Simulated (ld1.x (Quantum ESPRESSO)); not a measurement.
# Logarithmic derivatives: vanadium, ultrasoft

ld1.x (Quantum ESPRESSO) 7.5 input, shortened:

```
&input
   title='V', zed=23., rel=1, dft='PZ', iswitch=3,
   config='[Ar] 3d3 4s1.5 4p0 4f-2'
 /
 &inputp
   pseudotype=3, tm=.true., lloc=-1, rcloc=1.35,
   nlcc=.true., rcore=0.95,
   which_augfun='PSQ', rmatch_augfun=1.20
 /
8
3S  1  0   2.00   0.00  1.30  1.45  0.0
4S  2  0   1.50   0.00  1.30  1.45  0.0
3P  2  1   6.00   0.00  1.40  1.45  0.0
4P  3  1   0.00   0.00  1.40  1.45  0.0
3D  3  2   3.00   0.00  1.10  1.45  0.0
3D  3  2   0.00   3.15  1.10  1.45  0.0
4F  4  3  -2.00   0.30  1.30  1.55  0.0
4F  4  3  -2.00   1.45  1.30  1.55  0.0
 &test
   configts(1)='3s2 3p6 3d3 4s1.5 4p0'
 /
```

The phase is arctan(r·u′/u) with u = r·R(r), unwrapped; energies in Ry, scanned from -7 to 5 Ry. A pole is an energy at which the radial function vanishes at the test radius. The pseudo phase is shifted by a multiple of π to meet the all-electron one at the reference energy, and phase errors are pseudo minus all-electron; the curves can meet again beyond the range given. Levels narrower than the energy grid can be missing from the lists of poles.

**Question.** For each channel, where are the poles, and over which energies does the pseudopotential scatter like the atom?

**Answer.**

| channel | radius (bohr) | reference energy (Ry) | poles, all-electron | poles, pseudo | unbroken range about the reference energy with phases within 0.05 rad | phase error 1 Ry above the reference energy (rad) |
| --- | --- | --- | --- | --- | --- | --- |
| s | 1.71 | -0.58 | -4.81 | -4.81 | the whole range | +0.000 |
| p | 1.71 | -0.31 | -2.70 | -2.70, 4.75 | below 1.8 | -0.003 |
| d | 1.71 | -0.66 | 0.57 | 0.57 | the whole range | -0.000 |
| f | 1.71 | 0.30 | none | none | the whole range | +0.000 |

The ghost test of this file was not conclusive. Its overlap operator is not positive definite in a basis up to 400 Ry (lowest eigenvalue p -0.50), so the file is unfit for use: the generalised eigenproblem breaks down once the basis is large enough, and its test numbers describe a broken file.

Phases in the f channel:

| E (Ry) | all-electron | pseudo |
| --- | --- | --- |
| -7.00 | 1.377 | 1.377 |
| -6.74 | 1.375 | 1.375 |
| -6.48 | 1.372 | 1.372 |
| -6.22 | 1.369 | 1.369 |
| -5.96 | 1.366 | 1.366 |
| -5.70 | 1.363 | 1.363 |
| -5.44 | 1.359 | 1.359 |
| -5.18 | 1.356 | 1.356 |
| -4.92 | 1.352 | 1.352 |
| -4.66 | 1.348 | 1.348 |
| -4.40 | 1.344 | 1.344 |
| -4.14 | 1.340 | 1.340 |
| -3.88 | 1.335 | 1.335 |
| -3.62 | 1.330 | 1.330 |
| -3.36 | 1.325 | 1.325 |
| -3.10 | 1.320 | 1.320 |
| -2.84 | 1.314 | 1.314 |
| -2.58 | 1.308 | 1.308 |
| -2.32 | 1.301 | 1.301 |
| -2.06 | 1.294 | 1.294 |
| -1.80 | 1.286 | 1.286 |
| -1.54 | 1.278 | 1.278 |
| -1.28 | 1.269 | 1.269 |
| -1.02 | 1.259 | 1.259 |
| -0.76 | 1.249 | 1.249 |
| -0.50 | 1.237 | 1.237 |
| -0.24 | 1.224 | 1.224 |
| 0.02 | 1.210 | 1.210 |
| 0.28 | 1.194 | 1.194 |
| 0.54 | 1.176 | 1.176 |
| 0.80 | 1.156 | 1.156 |
| 1.06 | 1.133 | 1.133 |
| 1.32 | 1.106 | 1.106 |
| 1.58 | 1.075 | 1.075 |
| 1.84 | 1.039 | 1.039 |
| 2.10 | 0.996 | 0.996 |
| 2.36 | 0.943 | 0.943 |
| 2.62 | 0.879 | 0.879 |
| 2.88 | 0.799 | 0.799 |
| 3.14 | 0.698 | 0.698 |
| 3.40 | 0.569 | 0.568 |
| 3.66 | 0.404 | 0.404 |
| 3.92 | 0.201 | 0.200 |
| 4.18 | -0.036 | -0.037 |
| 4.44 | -0.284 | -0.286 |
| 4.70 | -0.517 | -0.519 |
| 4.96 | -0.715 | -0.716 |

Cost: the run behind this took 2.4 s of wall time on one thread (processor not recorded).
